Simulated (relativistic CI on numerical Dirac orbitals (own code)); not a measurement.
Radial Dirac CI calculation of Np⁶⁹⁺.

Command:

```sh
python run_levels.py task.json out
```

Input:

```
atom Np  Z=93  charge=69  electrons=24
nucleus A=237  rms_radius_fm=5.7436
hamiltonian dirac-coulomb  breit=on  qed=on  c_scale=1
orbitals kli  potential=per-configuration
slater_scale 1
correlation none
mixing on
grid step=0.0125 r_max=2
scf mixing=0.4 start=green max_iterations=56 tolerance=2e-08 node_fill=50
configurations
  [Ar] 3d6
  [Ne] 3s2 3p5 3d7
  [Ne] 3s2 3p4 3d8
  [Ne] 3s 3p6 3d7
  [Ne] 3p6 3d8
end
```

Output:

```
SCF 1: [Ar] 3d6
 iter      energy (Ha)   residual   last orbital (Ha)
    1    -23741.246689   7.63e+00   -420.53298
    2    -23836.224233   4.46e+00   -367.98895
    3    -23877.379963   1.63e-01   -301.52461
    4    -23878.177821   7.36e-02   -302.78192
    5    -23878.035401   3.94e-04   -301.86684
    6    -23878.035658   4.56e-04   -301.86786
    7    -23878.034904   8.07e-06   -301.86009
    8    -23878.034920   2.42e-06   -301.86026
    9    -23878.034915   6.60e-09   -301.86023
SCF 2: [Ne] 3s2 3p5 3d7
 iter      energy (Ha)   residual   last orbital (Ha)
    1    -23704.523234   7.64e+00   -420.53298
    2    -23800.914737   4.46e+00   -367.81687
    3    -23842.817616   1.67e-01   -301.22710
    4    -23843.629627   7.43e-02   -302.52453
    5    -23843.491484   6.61e-04   -301.58591
    6    -23843.490747   2.39e-04   -301.57894
    7    -23843.490319   1.53e-05   -301.57515
    8    -23843.490286   7.97e-08   -301.57497
    9    -23843.490286   4.12e-08   -301.57497
   10    -23843.490286   7.16e-11   -301.57497
SCF 3: [Ne] 3s2 3p4 3d8
 iter      energy (Ha)   residual   last orbital (Ha)
    1    -23667.317143   7.65e+00   -420.53298
    2    -23765.178257   4.47e+00   -367.64493
    3    -23807.856555   1.71e-01   -300.93261
    4    -23808.678013   7.27e-02   -302.25843
    5    -23808.548199   5.92e-04   -301.30283
    6    -23808.547704   2.60e-04   -301.29731
    7    -23808.547222   1.52e-05   -301.29325
    8    -23808.547188   1.11e-07   -301.29313
    9    -23808.547188   5.41e-08   -301.29312
      ... 11 steps not shown
SCF 5: [Ne] 3p6 3d8
 iter      energy (Ha)   residual   last orbital (Ha)
    1    -23588.794905   7.65e+00   -420.53298
    2    -23688.665048   4.46e+00   -367.61061
    3    -23732.559704   1.70e-01   -301.02783
    4    -23733.354074   7.84e-02   -302.38883
    5    -23733.221597   7.30e-04   -301.40008
    6    -23733.220816   2.71e-04   -301.39257
    7    -23733.220344   1.27e-05   -301.38825
    8    -23733.220318   9.25e-08   -301.38812
    9    -23733.220318   4.48e-08   -301.38812
   10    -23733.220318   6.12e-11   -301.38812
orbital energies (Ha): 2s -996.5988  2p1/2 -968.3575  2p3/2 -820.5298  3s -374.6873  3p1/2 -363.1380  3p3/2 -326.0578  3d3/2 -309.5878  3d5/2 -301.8602
configuration averages (Ha): Dirac-Coulomb, Breit, QED
  3s2 3p6 3d6                 -23878.034915   34.491281   27.139454
  3s2 3p5 3d7                 -23843.490286   34.200149   27.068906
  3s2 3p4 3d8                 -23808.547188   33.921860   26.998567
  3s 3p6 3d7                  -23805.891831   34.297156   26.726702
  3p6 3d8                     -23733.220318   34.126562   26.314588
levels: no., configuration, term, J, E (cm-1), weight
   1 3s2 3p6 3d6            3F   4                0.0  0.43
   2 3s2 3p6 3d6            3P   2            92899.7  0.36
   3 3s2 3p6 3d6            3P   0           314512.9  0.59
   4 3s2 3p6 3d6            5D   4          1609097.6  0.47
   5 3s2 3p6 3d6            5D   3          1609198.4  0.53
   6 3s2 3p6 3d6            5D   1          1665823.0  0.40
   7 3s2 3p6 3d6            3H   6          1683824.1  0.63
   8 3s2 3p6 3d6            3G   5          1689405.4  0.63
   9 3s2 3p6 3d6            3F   2          1775778.5  0.46
  10 3s2 3p6 3d6            3D   3          1792017.5  0.35
  11 3s2 3p6 3d6            3P   0          1883954.6  0.54
  12 3s2 3p6 3d6            1G   4          1947696.5  0.50
  13 3s2 3p6 3d6            3P   1          1966917.3  0.74
  14 3s2 3p6 3d6            3F   3          1970336.6  0.59
lowest total energy -23829.149531 Ha
end: converged
```

Against the reference input this run has: node fill of the KLI weights 50. The reference run ends at -23829.129627 Ha with Breit and QED terms. The changed setting is bad on purpose; its numbers may not be properties of the ion. Besides, the iteration limit was 56 against 150.
